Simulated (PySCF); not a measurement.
C$_{2}$H$_{6}$BF$_{3}$O, charge -1, doublet, at the geometry of the source list (a state made from the parent by changing its charge; the spin is typed, not shown lowest) (in this run its highest filled SCF level lies above zero, so its values depend strongly on the basis, on diffuse functions most of all); MP2/6-31G in PySCF.

Here is a job for PySCF.
```python
from pyscf import gto, scf, mp

mol = gto.Mole()
mol.atom = '''
    B    -0.84490000   -0.56930000    1.19510000
    F    -0.12640000    0.22900000    2.01150000
    F    -0.59430000   -1.87640000    1.32960000
    F    -2.13210000   -0.22540000    1.07980000
    C     1.11390000   -0.68050000   -0.54940000
    O    -0.21590000   -0.20410000   -0.36920000
    C    -0.34680000    1.18180000   -0.66980000
    H     1.80810000   -0.16810000    0.12210000
    H     1.10740000   -1.74470000   -0.32300000
    H     1.40880000   -0.52090000   -1.58830000
    H    -0.10490000    1.34040000   -1.72240000
    H     0.31000000    1.78400000   -0.03640000
    H    -1.38290000    1.45430000   -0.47960000
'''
mol.basis = '6-31g'
mol.charge = -1
mol.spin = 1
mol.verbose = 4
mol.build()

mf = scf.UHF(mol)
mf.kernel()

pt = mp.MP2(mf, frozen=7)
pt.kernel()
print('E(MP2) = %.10f' % pt.e_tot)
```

### Question
Write the output that PySCF gives for this input, abridged.

### Answer

```
PySCF version 2.14.0

[INPUT] verbose = 4
[INPUT] num. atoms = 13
[INPUT] num. electrons = 59
[INPUT] charge = -1
[INPUT] spin (= nelec alpha-beta = 2S) = 1
[INPUT] symmetry False subgroup None
[INPUT] Mole.unit = angstrom
[INPUT] Symbol           X                Y                Z      unit          X                Y                Z       unit  Magmom
[INPUT]  1 B     -0.844900000000  -0.569300000000   1.195100000000 AA   -1.596629602645  -1.075821082715   2.258411691468 Bohr   0.0
[INPUT]  2 F     -0.126400000000   0.229000000000   2.011500000000 AA   -0.238861382145   0.432747282525   3.801184099563 Bohr   0.0
[INPUT]  3 F     -0.594300000000  -1.876400000000   1.329600000000 AA   -1.123064235829  -3.545882100134   2.512579855222 Bohr   0.0
[INPUT]  4 F     -2.132100000000  -0.225400000000   1.079800000000 AA   -4.029085070185  -0.425944268477   2.040526269305 Bohr   0.0
[INPUT]  5 C      1.113900000000  -0.680500000000  -0.549400000000 AA    2.104965930153  -1.285958627767  -1.038215532836 Bohr   0.0
[INPUT]  6 O     -0.215900000000  -0.204100000000  -0.369200000000 AA   -0.407991870294  -0.385693102024  -0.697686885189 Bohr   0.0
[INPUT]  7 C     -0.346800000000   1.181800000000  -0.669800000000 AA   -0.655357019999   2.233278334011  -1.265738558234 Bohr   0.0
[INPUT]  8 H      1.808100000000  -0.168100000000   0.122100000000 AA    3.416813805826  -0.317662961539   0.230735559809 Bohr   0.0
[INPUT]  9 H      1.107400000000  -1.744700000000  -0.323000000000 AA    2.092682710343  -3.297005169529  -0.610381538235 Bohr   0.0
[INPUT] 10 H      1.408800000000  -0.520900000000  -1.588300000000 AA    2.662246164287  -0.984358338286  -3.001452003647 Bohr   0.0
[INPUT] 11 H     -0.104900000000   1.340400000000  -1.722400000000 AA   -0.198232270467   2.532988897367  -3.254864276951 Bohr   0.0
[INPUT] 12 H      0.310000000000   1.784000000000  -0.036400000000 AA    0.585815098615   3.371271406224  -0.068786030934 Bohr   0.0
[INPUT] 13 H     -1.382900000000   1.454300000000  -0.479600000000 AA   -2.613302257661   2.748228702955  -0.906312649341 Bohr   0.0

nuclear repulsion = 351.375981681705
number of shells = 47
number of NR pGTOs = 178
number of NR cGTOs = 75
basis = 6-31g
ecp = {}

******** <class 'pyscf.scf.uhf.UHF'> ********
method = UHF
initial guess = minao
damping factor = 0
level_shift factor = 0
DIIS = <class 'pyscf.scf.diis.CDIIS'>
diis_start_cycle = 1
diis_space = 8
diis_damp = 0
SCF conv_tol = 1e-09
SCF conv_tol_grad = None
SCF max_cycles = 50
direct_scf = True
direct_scf_tol = 1e-13
number electrons alpha = 30  beta = 29
Set gradient conv threshold to 3.16228e-05
init E= -478.145744569073

cycle= 1 E= -476.792661989248  delta_E= 1.35  |g|= 0.532  |ddm|= 4.37
cycle= 2 E= -476.895930005168  delta_E= -0.103  |g|= 0.288  |ddm|= 1.25
cycle= 3 E= -476.923203001775  delta_E= -0.0273  |g|= 0.037  |ddm|= 0.327
cycle= 4 E= -476.925706349995  delta_E= -0.0025  |g|= 0.0152  |ddm|= 0.455
cycle= 5 E= -476.92638115215  delta_E= -0.000675  |g|= 0.0101  |ddm|= 0.246
cycle= 6 E= -476.926903937837  delta_E= -0.000523  |g|= 0.00759  |ddm|= 0.295
cycle= 7 E= -476.92734864326  delta_E= -0.000445  |g|= 0.00625  |ddm|= 0.334
cycle= 8 E= -476.927676223477  delta_E= -0.000328  |g|= 0.00563  |ddm|= 0.295
cycle= 9 E= -476.928253667829  delta_E= -0.000577  |g|= 0.00472  |ddm|= 0.628
cycle= 10 E= -476.928927891068  delta_E= -0.000674  |g|= 0.00296  |ddm|= 1.04
cycle= 11 E= -476.929147658015  delta_E= -0.00022  |g|= 0.00193  |ddm|= 0.588
cycle= 12 E= -476.929240040439  delta_E= -9.24e-05  |g|= 0.00173  |ddm|= 0.665
cycle= 13 E= -476.929239013067  delta_E= 1.03e-06  |g|= 0.000837  |ddm|= 0.143
cycle= 14 E= -476.929244690485  delta_E= -5.68e-06  |g|= 0.00021  |ddm|= 0.142
cycle= 15 E= -476.929244945036  delta_E= -2.55e-07  |g|= 0.000168  |ddm|= 0.0102
cycle= 16 E= -476.929245090953  delta_E= -1.46e-07  |g|= 0.000125  |ddm|= 0.00866
cycle= 17 E= -476.929245163349  delta_E= -7.24e-08  |g|= 4.54e-05  |ddm|= 0.0086
cycle= 18 E= -476.929245176296  delta_E= -1.29e-08  |g|= 2.5e-05  |ddm|= 0.00297
cycle= 19 E= -476.929245179112  delta_E= -2.82e-09  |g|= 1.11e-05  |ddm|= 0.00132
cycle= 20 E= -476.929245179663  delta_E= -5.52e-10  |g|= 5.08e-06  |ddm|= 0.000484
Extra cycle  E= -476.929245179725  delta_E= -6.13e-11  |g|= 3.54e-06  |ddm|= 8.08e-05
converged SCF energy = -476.929245179725  <S^2> = 0.75613033  2S+1 = 2.006121

******** <class 'pyscf.mp.ump2.UMP2'> ********
nocc = (np.int64(23), np.int64(22)), nmo = (68, 68)
frozen orbitals 7
E(UMP2) = -477.666256609599  E_corr = -0.737011429874439
E(SCS-UMP2) = -477.648856455488  E_corr = -0.719611275763054
E_corr(same-spin) = -0.190156661638006
E_corr(oppo-spin) = -0.546854768236432
E(MP2) = -477.6662566096
```
